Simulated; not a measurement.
Question: All-electron atom: Th31+ in [Kr] 4d10 4f13. All-electron calculation, scalar-relativistic Kohn-Sham, SCAN, spin-polarised, spherical densities, finite nucleus; open shells are filled with parallel spins first (spin-orbit coupling, left out, can overturn this in heavy ions); meta-GGA in the generalised Kohn-Sham scheme; Fermi nuclear charge, rms radius 5.7848 fm. Program: a radial shooting solver on a logarithmic mesh with Libxc functionals. Some entries of the table are withheld. Estimate them.

orbital,occ.,eigenvalue (eV),<r^2> (bohr^2)
1s down,1,-110976.1,0.0002786
1s up,1,-110976.1,0.0002786
2s up,1,-21368.21,0.004167
2s down,1,-21368.12,0.004167
2p up,3,-18040.86,0.003685
2p down,3,-18040.78,0.003685
3s up,1,-6042.643,0.02660
3s down,1,-6041.545,0.02659
3p up,3,-5108.315,0.02828
3p down,3,-5107.061,0.02827
3d up,5,-4268.804,0.02351
3d down,5,-4267.705,0.02350
4s up,1,-2168.484,(1)
4s down,1,-2166.185,(2)
4p up,3,-1856.722,0.1385
4p down,3,-1854.548,0.1385
4d up,5,-1532.969,(3)
4d down,5,-1530.807,(4)
4f up,7,(5),0.1402
4f down,6,(6),0.1404

Answer: 
(1) 4s up <r^2> (bohr^2): 0.1210
(2) 4s down <r^2> (bohr^2): 0.1211
(3) 4d up <r^2> (bohr^2): 0.1479
(4) 4d down <r^2> (bohr^2): 0.1481
(5) 4f up eigenvalue (eV): -1191.399
(6) 4f down eigenvalue (eV): -1189.006

The run behind this needed 0.27 s of wall time on one thread (processor not recorded).
